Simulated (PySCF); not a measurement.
Si(H)2(vinyl)(OMe) (C3H8OSi), SMILES C=C[SiH2]OC.

Geometry optimised at ωB97X-D3(BJ)/def2-SVP. One conformer was computed; it need not be the lowest.

Two levels are set side by side: PBE/def2-TZVP (PySCF) and M06-2X/def2-TZVP (PySCF). Same geometry, gas phase. Differences are taken from unrounded values.

```
quantity                     M06-2X
---------------------------  ------
orbital gap (eV)               9.61
highest occupied level (eV)   -9.05
lowest empty level (eV)        0.56
dipole moment (D)              0.43
mean polarisability (bohr³)    64.6
```

Q: What does PBE give, and how far is it from M06-2X? (An estimate is asked for; the answer gives what the named calculation found.)

A: 
| quantity | PBE | PBE minus M06-2X |
|---|---|---|
| orbital gap (eV) | 5.10 | -4.51 |
| highest occupied level (eV) | -6.51 | 2.54 |
| lowest empty level (eV) | -1.41 | -1.97 |
| dipole moment (D) | 0.30 | -0.13 |
| mean polarisability (bohr³) | 68.0 | 3.4 |

Without exact exchange PBE keeps part of each electron's self-repulsion, which lifts occupied levels and narrows the gap. PBE's more diffuse valence density responds more strongly to a field. Differences between two approximate levels are no errors against the true value.

Rough cost on one machine, each run with all the roots and properties that it gave: M06-2X against PBE about 4 times.
